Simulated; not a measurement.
Here is a job for the program.
Input:
```yaml
crystal:
  periodic: [false, false, false]
  atoms:
    - {symbol: Ge, position_ang: [-0.00000000, -0.00000000, -1.16424667]}
    - {symbol: Br, position_ang: [0.00000000, 0.00000000, 1.06445410]}
basis:
  gaussian:
    orbitals: def2-SV_P_.json
hamiltonian:
  xc: pbe0
total_charge: 1
```
The basis file holds def2-SV(P) in the JSON format of the Basis Set Exchange.

### Question
Estimate the total energy that PBE0/def2-SV(P) returns for this input.

### Answer
-4649.759887 Ha

### Question
Estimate the number of basis functions that PBE0/def2-SV(P) returns for this input.

### Answer
64
